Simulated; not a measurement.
Consider the redistribution: `C=C[SiH2]I` + `O[SiH](F)I` → `F[SiH2]I` + `C=C[SiH](O)I`.

Program: an electronic-structure code. Geometries: PBE0-D4/def2-TZVP. ΔE: electronic, gas phase. CBS: MP2 limit from def2 TZ/QZ plus the TZ coupled-cluster correction, frozen cores. DFT in def2-TZVPP. B3LYP here is the variant with VWN-RPA as its local correlation; programs differ in this. def2 core potentials past Kr. For I outer-core shells are correlated without core-valence functions, which leaves a few kJ/mol of doubt a bond. Each species was taken in one conformer, which may not be the lowest.

`C=C[SiH2]I`:

Cartesian coordinates in Å:
```
C 1.043 -0.006 1.203
C 0.437 -0.592 0.175
Si -0.989 0.198 -0.697
I -0.389 0.673 -3.025
H 1.878 -0.469 1.722
H 0.731 0.967 1.573
H 0.791 -1.563 -0.164
H -2.176 -0.690 -0.750
H -1.326 1.483 -0.037
```

`O[SiH](F)I`:

```xyz
6

O     1.319    0.253   -0.055
Si   -0.285    0.222    0.174
F    -1.041    1.014   -0.977
I    -1.137   -2.051    0.123
H     1.712   -0.312   -0.723
H    -0.568    0.874    1.458
```

`F[SiH2]I`:

Cartesian coordinates in Å:
```
F -0.036 0.656 1.492
Si 0.096 0.164 -0.016
I -1.029 -1.965 -0.266
H 1.530 -0.013 -0.323
H -0.561 1.158 -0.888
```

`C=C[SiH](O)I`:

Cartesian coordinates in Å:
```
C -0.709 1.485 -0.413
C -0.335 0.300 -0.891
Si 0.181 -1.083 0.219
O 0.264 -0.619 1.787
I 2.380 -1.856 -0.558
H -1.014 2.299 -1.064
H -0.731 1.687 0.654
H -0.331 0.140 -1.967
H -0.734 -2.241 0.168
H 1.028 -0.111 2.064
```

```
             level  ΔE (kcal/mol)
          B3LYP-D4            3.5
              PBE0            4.0
             BHLYP            3.8
RPA@PBE/def2-TZVPP            3.4
     CCSD/def2-SVP            3.7
     HF/def2-TZVPP            3.8
     HF/def2-QZVPP            3.9
    MP2/def2-QZVPP            3.7
```

(1) What does CCSD(T)/CBS give? (Best estimate.)

(2) What do rigid-rotor, harmonic-oscillator terms from PBE0-D4/def2-TZVP frequencies (298.15 K, 1 bar) make of the CCSD(T)/CBS value? (Estimate.)

Largest T1 diagnostic among the species: 0.010.

Results:

(1) Computed: +3.7 kcal/mol. The listed levels differ from it by -0.2, 0.3, 0.1, -0.3, 0.0, 0.1, 0.2, 0.0 kcal/mol.

(2) The calculation gave: ΔZPE = 0.0 kcal/mol, ΔH = +3.8 kcal/mol, ΔS = 1 J/(mol·K), ΔG = +3.7 kcal/mol.

Leaving LDA and LC-ωPBE aside and taking each functional with its dispersion term where it has one, the values, not all of them listed here, spread over 0.5 kcal/mol, from BLYP-D4 to PBE-QIDH.

CCSD(T)/CBS has its own doubt, a few kJ/mol and more with outer-core shells, so smaller differences from it don't rank the levels.

Wall-clock times of runs on species here (5 to 10 atoms): BLYP-D4/def2-TZVPP single point (4 runs), 1.1 to 2.1 s each; PBE0-D4/def2-TZVPP single point (4 runs), 1.4 to 3 s each; B3LYP-D4/def2-TZVPP single point (4 runs), 1.8 to 4.6 s each; MP2/def2-QZVPP single point (4 runs), 5.5 to 20 s each; PBE0-D4/def2-TZVP relaxation (4 runs), 9.5 to 45 s each; CCSD(T)/def2-TZVPP single point (4 runs), 10 s to 4.1 min each. They ran on 2 to 4 threads of Arm Neoverse V1 or Arm Neoverse V2 (where recorded). Some hosts were shared, and the program was a development build.
